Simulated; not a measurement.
A geometry optimisation was started from the structure below. CH10Si4 (intended: SMILES [SiH3][Si@@H]1C[SiH2][SiH2]1), positions of Si2 and C3 exchanged.

```xyz
15

Si     2.3541    -0.5196    -0.3187
Si    -0.8752    -1.0646     0.6028
C      0.5509     0.1403     0.8190
Si    -2.0530     0.0054    -0.3983
Si    -0.5854     1.6659    -0.3161
H      2.9319    -1.7072     0.3274
H      1.9586    -0.8499    -1.6958
H      3.3439     0.5674    -0.3375
H      0.7892     0.5046     2.2231
H     -1.3189    -1.3354     1.5827
H     -0.5631    -1.9612     0.0290
H     -3.2832     0.3108     0.3463
H     -2.2312    -0.5095    -1.7637
H      0.0154     1.9668    -1.6238
H     -1.0342     2.7861     0.5236
```
Charge 0, spin multiplicity 1.

### Question
What does the optimisation end at, by PBE0/def2-TZVP, restricted?

### Answer
After 21 energy evaluations the energy has fallen by 957.7 kJ/mol and it keeps the skeleton that the exchange gave it, an isomer of the intended molecule, SMILES [SiH3]C1[SiH2][SiH2][SiH2]1. Against the start: Newly counted as bonds: C3–H9 (1.47 → 1.09 Å). The end point (Cs): minimum.

Final geometry:
```xyz
15

Si     1.9665    -0.4134    -0.4669
Si    -0.7440    -1.1122     0.9040
C      0.6502     0.1686     0.7254
Si    -2.0039    -0.0008    -0.7399
Si    -0.4018     1.5636    -0.0253
H      2.6756    -1.6122     0.0568
H      1.3278    -0.7805    -1.7626
H      2.9664     0.6568    -0.7294
H      1.1352     0.4345     1.6695
H     -1.3889    -1.0009     2.2426
H     -0.3109    -2.5259     0.7139
H     -3.4472     0.2646    -0.5070
H     -1.7987    -0.5076    -2.1231
H      0.3221     2.4231    -1.0049
H     -0.9486     2.4421     1.0468
```

Another start of this set ends 34.95 kJ/mol lower at this level (C[SiH]1[SiH2][SiH2][SiH2]1; Cs). Bonds are judged by distance (1.2 times the sum of covalent radii, 1.32 for bridging hydrogen, 1.5 where pieces are held stiffly; atoms across a flat four-ring of two O, N, S or halogen bridges, and doubly bridged s-block atoms, are not joined).
